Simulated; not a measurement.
Reactions of `[SiH3]N[SiH](Cl)Cl`.

Computed with an electronic-structure code on PBE0-D4/def2-TZVP structures; ΔE is electronic, products minus reactants. CCSD(T)/CBS adds triple-zeta CCSD(T) − MP2 to the extrapolated MP2 energy (def2 sets, frozen cores). This one scheme is used for every species. Functionals use def2-TZVPP. def2 core potentials past Kr. For Ga, Ge, I outer-core shells are correlated without core-valence functions, which leaves a few kJ/mol of doubt a bond. Scalar relativity is left out up to krypton. Each species was taken in one conformer, which may not be the lowest.

```csv
reaction,PBE0-D4 (eV),PBE-D4 (eV)
`[SiH3]N[SiH](Cl)Cl` + `CN[SiH2]O` → `CN([SiH3])[SiH2]O` + `N[SiH](Cl)Cl`,0.02,0.02
`[SiH3]N[SiH](Cl)Cl` + `N[SiH](N)Cl` → `N[SiH](Cl)N[SiH3]` + `N[SiH](Cl)Cl`,0.00,0.00
`[SiH3]N[SiH](Cl)Cl` + H₂ → SiH₄ + `N[SiH](Cl)Cl`,0.29,0.29
`[SiH3]N[SiH](Cl)Cl` + H₂O → `O[SiH](Cl)Cl` + `N[SiH3]`,-0.31,-0.32
`[SiH3]N[SiH](Cl)Cl` + HI → `Cl[SiH](Cl)I` + `N[SiH3]`,-0.07,-0.10
`[SiH3]N[SiH](Cl)Cl` + `[OH][GeH2][SiH](O)F` → `O[SiH](F)[SiH](Cl)Cl` + `[OH][GeH2][NH][SiH3]`,0.59,0.56
`[SiH3]N[SiH](Cl)Cl` + `C[O][Ga]([OH])[SH]` → `C[O][Ga]([SH])[O][SiH3]` + `N[SiH](Cl)Cl`,-0.44,-0.40
`[SiH3]N[SiH](Cl)Cl` + `BN` → `BN[SiH3]` + `N[SiH](Cl)Cl`,0.19,0.19
```

Task: Give the CCSD(T)/CBS values in the same order. (Estimate.)

Result: Computed: 0.02, 0.01, 0.36, -0.29, -0.03, 0.60, -0.46, 0.17 eV.

Largest T1 diagnostic: 0.014, for `C[O][Ga]([OH])[SH]`.

Wall-clock times of runs on species here (2 to 14 atoms): PBE-D4/def2-TZVPP single point (20 runs), 0.1 to 7 s each on 2 to 4 threads, plus one NVIDIA H100 GPU for 2 of the runs; PBE0-D4/def2-TZVP vibrational analysis (13 runs), 0.15 s to 2.9 min each on 2 to 4 threads. They ran on various AMD EPYC and Arm Neoverse processors (where recorded). Some hosts and some GPUs were shared, so the times are rough. The program was a development build.
